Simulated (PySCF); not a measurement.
Isomers of C6H18GaN, from PySCF, PBE0-D3(BJ)/def2-SVP geometry optimisation, gas phase. One conformer each, no zero-point energy, no frequencies.

Problem. Which isomer lies lower at this level?
A. `C[CH2][Ga](<-[NH3])([CH2]C)[CH2]C` (Ga(NH3)Et3): A = 1282, B = 1277, C = 844.6 MHz, dipole 4.05 D
B. `[CH3:1][CH2:2][CH2:3][GaH2-:4][N+:5]([CH3:6])([CH3:7])[CH3:8]` with C1–C2–C3–Ga4 58°, C2–C3–Ga4–N5 156°: A = 2825, B = 746.6, C = 694.0 MHz, dipole 4.65 D

Solution. A. That is Ga(NH3)Et3, `C[CH2][Ga](<-[NH3])([CH2]C)[CH2]C`, 18.3 kcal/mol below the other.

```csv
SMILES,mapped SMILES,E (Eh),relative (kcal/mol),relative (kJ/mol),dipole (D)
C[CH2][Ga](<-[NH3])([CH2]C)[CH2]C,–,-2218.04824,0.0,0.0,4.05
CC[CH2][GaH2-][N+](C)(C)C,[CH3:1][CH2:2][CH2:3][GaH2-:4][N+:5]([CH3:6])([CH3:7])[CH3:8],-2218.01914,18.3,76.4,4.65
```

Of two timed runs behind this (PBE0-D3(BJ)/def2-SVP geometry optimisation; inputs of 26 atoms), the shorter needed 6.8 min of wall time and the longer 6.9 min, on 1 to 2 threads of Arm Neoverse V1 or Intel Xeon Platinum 8259CL. The hosts were shared with other jobs.
